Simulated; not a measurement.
Species: Ni I. Configuration: [Ne] 3s2 3p5.5 3d8 4s2 4p0.5 (fractional occupations, a model configuration).

Method: Dirac Kohn-Sham, BLYP, spin-unpolarised, spherical densities, finite nucleus; open shells fill j = l - 1/2 first; Fermi nuclear charge, rms radius 3.7757 fm; computed with a radial shooting solver on a logarithmic mesh with Libxc functionals.

Energy parts (hartree):
part                       energy
total                 -1519.62471
kinetic                1544.32368
electron-nucleus      -3646.69012
Hartree                 646.11668
exchange-correlation    -63.37494

Orbitals (lengths in bohr, moments of r in powers of bohr; <r^-3> diverges for s and p1/2):
orbital  occ.  eigenvalue (hartree)  <r^-3>
1s1/2       2             -302.0541       -
2s1/2       2             -36.26717       -
2p1/2       2             -31.67393       -
2p3/2       4             -31.03021   607.8
3s1/2       2              -4.23591       -
3p1/2       2              -2.83369       -
3p3/2     3.5              -2.75136   78.27
3d3/2       4              -0.47235   7.454
3d5/2       4              -0.46303   7.288
4s1/2       2              -0.25229       -
4p1/2     0.5              -0.07101       -
4p3/2       0              -0.06846   2.440

The highest occupied level is 4p1/2 at -1.932 eV. The electron density at the nucleus is 1.963e+04 e/bohr^3.

Time and hardware: the calculation behind this took 0.12 s of wall time on one thread (processor not recorded).
